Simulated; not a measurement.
Results of a calculation; reference values are marked as such.
All-electron atom: neutral mendelevium in [Rn] 5f13 6d1 7s1 (not the ground configuration).

Code: a radial shooting solver on a logarithmic mesh with Libxc functionals. Model: scalar-relativistic Kohn-Sham, LDA (Slater exchange, Perdew-Wang correlation), spin-polarised, spherical densities, finite nucleus; open shells are filled with parallel spins first (spin-orbit coupling, left out, can overturn this in heavy ions); Fermi nuclear charge, rms radius 5.89 fm (estimated from 0.836 A^(1/3) + 0.57 fm).

Energy parts (hartree):
part                       energy
total                 -35591.3056
kinetic                43712.3172
electron-nucleus      -91843.2122
Hartree                13083.7251
exchange-correlation    -544.1356

Orbitals (lengths in bohr, moments of r in powers of bohr; <r^-3> diverges for s and p1/2; r(max) is where P^2 peaks; r(90%) holds 90 % of the orbital's charge):
orbital,occ.,eigenvalue (hartree),<r^-3>,r(max),r(90%),<1/r>
1s up,1,-5369.250,-,0.006782,0.0221,146.6
1s down,1,-5369.250,-,0.006782,0.0221,146.6
2s up,1,-1041.850,-,0.04157,0.0778,34.63
2s down,1,-1041.850,-,0.04157,0.0778,34.63
2p up,3,-833.9287,71400,0.03661,0.0779,27.26
2p down,3,-833.9281,71400,0.03660,0.0779,27.26
3s up,1,-270.5786,-,0.1185,0.189,12.63
3s down,1,-270.5733,-,0.1185,0.189,12.63
3p up,3,-214.0636,17970,0.1237,0.202,10.60
3p down,3,-214.0581,17970,0.1237,0.202,10.60
3d up,5,-171.8551,1816,0.1016,0.190,9.711
3d down,5,-171.8505,1817,0.1016,0.190,9.712
4s up,1,-72.41949,-,0.2628,0.393,5.541
4s down,1,-72.41543,-,0.2628,0.393,5.541
4p up,3,-54.02915,4964,0.2856,0.433,4.737
4p down,3,-54.02533,4964,0.2856,0.433,4.737
4d up,5,-37.95780,465.4,0.2880,0.458,4.271
4d down,5,-37.95358,465.4,0.2880,0.457,4.271
4f up,7,-21.79637,107.7,0.2456,0.459,3.932
4f down,7,-21.79072,107.7,0.2456,0.459,3.933
5s up,1,-16.68527,-,0.5329,0.783,2.577
5s down,1,-16.66937,-,0.5328,0.783,2.578
5p up,3,-10.74586,1301,0.5980,0.897,2.180
5p down,3,-10.72661,1302,0.5979,0.897,2.181
5d up,5,-5.21015,102.5,0.6660,1.06,1.831
5d down,5,-5.18857,102.6,0.6658,1.06,1.832
6s up,1,-2.28417,-,1.117,1.75,1.083
6s down,1,-2.26284,-,1.117,1.75,1.083
6p up,3,-0.94545,184.5,1.374,2.33,0.8131
6p down,3,-0.92328,185.3,1.373,2.32,0.8151
5f up,7,-0.21297,12.21,0.8048,1.78,1.242
5f down,6,-0.18983,12.24,0.8044,1.77,1.244
7s up,1,-0.17630,-,3.118,5.55,0.3330
7s down,0,-0.13799,-,3.114,5.81,0.3266
6d up,1,-0.03655,2.483,2.491,6.99,0.3381
6d down,0,-0.00688,1.892,2.438,10.5,0.2829

The highest occupied level is 6d up at -0.995 eV. The configuration is held as typed, so some empty levels lie below it. Summed over all electrons, <r^2> = 90.53 bohr^2, which gives a Langevin (diamagnetic) susceptibility term of -71.7 x 10^-6 cm^3/mol. Spin moment in Bohr magnetons: 3. The density falls to 0.001 e/bohr^3 at r = 4.88 bohr. The spin density at the nucleus is 272.9 e/bohr^3 (1s 0.9, 2s -1.1, 3s -4.3, 4s 3.1, 5s -14.5, 6s 3.7, 7s 285.1).

Time and hardware: the run behind this needed 0.39 s of wall time on one thread (processor not recorded).
